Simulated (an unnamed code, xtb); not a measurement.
PBE against CCSD(T) for [TeH3]+, multiplicity 1. Each level is taken at its own relaxed geometries (xtb for GFN-FF, GFN1-xTB, GFN2-xTB; the unnamed code for the rest; where no basis is named, def2-TZVP with def2 ECPs; correlated levels with the program's default frozen cores; DFT functionals carry a dispersion term only where D3 is named).

The structure compared is the lowest at CCSD(T) among those that both levels reach and that pass the checks made (modes over 15 cm⁻¹, clear bonding, no singlet with degenerate open orbitals and, where defined, T1 under 0.022 for singlets or 0.03 for open shells and <S²> within 0.1 of the pure value). Its geometry at PBE:

```xyz
4

Te     0.0000     0.0000     0.5720
H      1.3773     0.0000    -0.3891
H     -0.6886     1.1928    -0.3891
H     -0.6886    -1.1928    -0.3891
```
Charge +1, spin multiplicity 1.

```
quantity                                                                        GFN-FF  GFN1-xTB  GFN2-xTB     HF    PBE    MP2  CCSD(T)
------------------------------------------------------------------------------  ------  --------  --------  -----  -----  -----  -------
D3h saddle (trigonal planar; mode on H atoms) above the C3v minimum (kcal/mol)       -         -         -   46.7   46.3   44.0      ___
mean Te–H bond (Å)                                                               1.697     1.613     1.634  1.645  1.679  1.647      ___
highest mode (cm⁻¹)                                                                  -      2312      1978   2288   2067   2234      ___
harmonic zero-point energy (kcal/mol)                                                -     13.59     11.86  13.95  12.46  13.42      ___
```

**Question.** Estimate the withheld CCSD(T) values from the levels shown.

**Answer.** 
- D3h saddle (trigonal planar; mode on H atoms) above the C3v minimum (kcal/mol), CCSD(T): 45.8
- mean Te–H bond (Å), CCSD(T): 1.658
- highest mode (cm⁻¹), CCSD(T): 2160
- harmonic zero-point energy (kcal/mol), CCSD(T): 13.04

PBE − CCSD(T): D3h saddle (trigonal planar; mode on H atoms) above the C3v minimum (kcal/mol) +0.5; mean Te–H bond (Å) +0.022; highest mode (cm⁻¹) -93; harmonic zero-point energy (kcal/mol) -0.58.

A dash: that level gave no like point that passes the checks, or, for GFN-FF, its modes and saddle points are not compared.

Energy differences are electronic, without zero-point terms. The ab initio and DFT runs are restricted. Only some starts were tried; other isomers or loose complexes may lie lower. Modes are matched by rank, not by symmetry. 

CCSD(T) is a level with limits of its own, so these are differences from it and not errors. Differences are taken before rounding.
CCSD(T): Frozen orbitals beyond the core potentials: 4.
GFN-FF builds its bonding topology from the geometry at which each relaxation starts.
Bonds are judged by distance (1.2 times the sum of covalent radii, 1.32 for bridging hydrogen, 1.5 where pieces are held stiffly; atoms across a flat four-ring of two O, N, S or halogen bridges, and doubly bridged s-block atoms, are not joined).
